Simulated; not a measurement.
Values are calculated unless marked as measured or tabulated.
All-electron atom: U20+ in [Xe] 4f14 5d3.75 6d0.25 (fractional occupations, a model configuration).

Code: a radial shooting solver on a logarithmic mesh with Libxc functionals. Model: scalar-relativistic Kohn-Sham, PBE, spin-polarised, spherical densities, finite nucleus; open shells are filled with parallel spins first (spin-orbit coupling, left out, can overturn this in heavy ions); Fermi nuclear charge, rms radius 5.8571 fm.

Energy parts (eV):
total: -757057.41
kinetic: 889698.90
electron-nucleus: -1884086.67
Hartree: 249709.65
exchange-correlation: -12379.29

Orbitals (lengths in bohr, moments of r in powers of bohr; <r^-3> diverges for s and p1/2):
| orbital | occ. | eigenvalue (eV) | <r^2> | <r^-3> | <1/r> |
|---|---|---|---|---|---|
| 1s up | 1 | -116362.5 | 0.0002620 | - | 122.5 |
| 1s down | 1 | -116362.4 | 0.0002620 | - | 122.5 |
| 2s up | 1 | -22118.99 | 0.003913 | - | 28.90 |
| 2s down | 1 | -22117.97 | 0.003913 | - | 28.90 |
| 2p up | 3 | -18465.58 | 0.003496 | 47500 | 24.15 |
| 2p down | 3 | -18464.71 | 0.003495 | 47500 | 24.15 |
| 3s up | 1 | -5908.546 | 0.02503 | - | 10.66 |
| 3s down | 1 | -5908.110 | 0.02503 | - | 10.66 |
| 3p up | 3 | -4893.367 | 0.02682 | 11530 | 9.325 |
| 3p down | 3 | -4892.888 | 0.02682 | 11530 | 9.325 |
| 3d up | 5 | -4010.386 | 0.02232 | 1283 | 8.653 |
| 3d down | 5 | -4009.611 | 0.02232 | 1283 | 8.653 |
| 4s up | 1 | -1821.002 | 0.1151 | - | 4.664 |
| 4s down | 1 | -1820.076 | 0.1151 | - | 4.663 |
| 4p up | 3 | -1487.937 | 0.1340 | 3054 | 4.110 |
| 4p down | 3 | -1487.065 | 0.1339 | 3053 | 4.110 |
| 4d up | 5 | -1152.261 | 0.1455 | 310.8 | 3.719 |
| 4d down | 5 | -1151.212 | 0.1453 | 310.9 | 3.720 |
| 4f up | 7 | -797.0555 | 0.1428 | 70.01 | 3.386 |
| 4f down | 7 | -795.9021 | 0.1422 | 70.13 | 3.390 |
| 5s up | 1 | -713.7789 | 0.4638 | - | 2.176 |
| 5s down | 1 | -708.7102 | 0.4614 | - | 2.187 |
| 5p up | 3 | -603.5612 | 0.5621 | 821.3 | 1.926 |
| 5p down | 3 | -597.7656 | 0.5604 | 829.2 | 1.933 |
| 5d up | 3.75 | -483.5405 | 0.6922 | 77.83 | 1.695 |
| 5d down | 0 | -477.4836 | 0.6929 | 78.14 | 1.697 |
| 6s up | 0 | -374.0070 | 1.460 | - | 1.205 |
| 6s down | 0 | -370.1001 | 1.465 | - | 1.199 |
| 6p up | 0 | -328.9093 | 1.755 | 313.6 | 1.086 |
| 6p down | 0 | -325.2751 | 1.755 | 312.7 | 1.084 |
| 6d up | 0.25 | -277.2726 | 2.180 | 30.90 | 0.9701 |
| 6d down | 0 | -273.5772 | 2.175 | 31.26 | 0.9736 |

The highest occupied level is 6d up at -277.27 eV. The configuration is held as typed, so some empty levels lie below it. Summed over all electrons, <r^2> = 12.38 bohr^2, which gives a Langevin (diamagnetic) susceptibility term of -9.8 x 10^-6 cm^3/mol.

Timing: the run behind this took 0.27 s of wall time on one thread (processor not recorded).
